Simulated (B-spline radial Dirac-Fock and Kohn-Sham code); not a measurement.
**Electron momentum distribution of Md⁴³⁺: Compton profiles**

System: the Md⁴³⁺ ion, [Kr] 4d10 4f12.

The run's input, task.json:

```json
{"items": [{
  "Z": 101,
  "q": 43,
  "cfg": [[1, 0, 2], [2, 0, 2], [2, 1, 6], [3, 0, 2], [3, 1, 6], [3, 2, 10], [4, 0, 2], [4, 1, 6], [4, 2, 10], [4, 3, 12]],
  "A": 258,
  "rrms": 5.8921,
  "do": ["scatter"],
  "s": [0.0, 0.05, 0.1, 0.15, 0.2, 0.25, 0.3, 0.35, 0.4, 0.45, 0.5, 0.6, 0.7, 0.8, 0.9, 1.0, 1.1, 1.2, 1.4, 1.6, 1.8, 2.0, 2.5, 3.0, 3.5, 4.0, 5.0, 6.0],
  "pz": [0, 0.1, 0.2, 0.3, 0.4, 0.5, 0.6, 0.8, 1.0, 1.2, 1.4, 1.6, 1.8, 2.0, 2.5, 3.0, 4.0, 5.0, 7.0, 10.0, 15.0, 20.0, 30.0, 40.0, 60.0, 100.0],
  "hv_scatter": [5000, 8047.8, 17479.3, 20000, 50000, 100000, 500000, 1000000]
}]}
```

Launch: `python xray_run.py task.json out`

The computed values come from a radial finite-basis atomic code: the impulse approximation on configuration-average Dirac-Fock orbitals. pz is in atomic units of momentum; subshell profiles are per electron, for a selection of subshells; open shells are spread over both j values by their weights.

| pz | J total | J 2p1/2 | J 3p1/2 | J 4d3/2 | J 4f7/2 |
| --- | --- | --- | --- | --- | --- |
| 0 | 2.164 | 0.0109 | 0.0292 | 0.0483 | 0.0376 |
| 0.8 | 2.157 | 0.0109 | 0.0292 | 0.0483 | 0.0376 |
| 1 | 2.153 | 0.0109 | 0.0292 | 0.0483 | 0.0376 |
| 1.2 | 2.148 | 0.0109 | 0.0292 | 0.0483 | 0.0376 |
| 1.4 | 2.143 | 0.0109 | 0.0292 | 0.0483 | 0.0376 |
| 1.6 | 2.136 | 0.0109 | 0.0292 | 0.0483 | 0.0376 |
| 1.8 | 2.128 | 0.0109 | 0.0292 | 0.0483 | 0.0376 |
| 2 | 2.119 | 0.0109 | 0.0292 | 0.0483 | 0.0376 |
| 2.5 | 2.093 | 0.0109 | 0.0292 | 0.0482 | 0.0376 |
| 3 | 2.059 | 0.0109 | 0.0291 | 0.0481 | 0.0376 |
| 4 | 1.971 | 0.0109 | 0.0290 | 0.0473 | 0.0376 |
| 5 | 1.855 | 0.0109 | 0.0287 | 0.0454 | 0.0373 |
| 7 | 1.558 | 0.0109 | 0.0274 | 0.0371 | 0.0352 |
| 10 | 1.091 | 0.0108 | 0.0235 | 0.0190 | 0.0270 |
| 15 | 0.5889 | 0.0105 | 0.0142 | 0.00366 | 0.0114 |
| 20 | 0.3483 | 0.00989 | 0.00649 | 0.00227 | 0.00375 |
| 30 | 0.1458 | 0.00786 | 0.00130 | 0.00146 | 0.000380 |
| 40 | 0.07201 | 0.00553 | 0.00104 | 0.000517 | 4.63e-05 |
| 60 | 0.02426 | 0.00230 | 0.000666 | 5.60e-05 | 1.39e-06 |
| 100 | 0.006099 | 0.000408 | 0.000127 | 1.67e-06 | < 1e-6 |

J(0) = 2.164. The 4d5/2 subshell gives the largest part, 14 %.

Mean momentum ⟨p⟩ by subshell (a.u.): 1s1/2 135, 2s1/2 47.9, 2p1/2 61.5, 2p3/2 46.2, 3s1/2 23.3, 3p1/2 27.7, 3p3/2 23.1, 3d3/2 27.7, 3d5/2 26.5, 4s1/2 12.8, 4p1/2 14.5, 4p3/2 12.7, 4d3/2 14.4, 4d5/2 13.9, 4f5/2 15.6, 4f7/2 15.3.
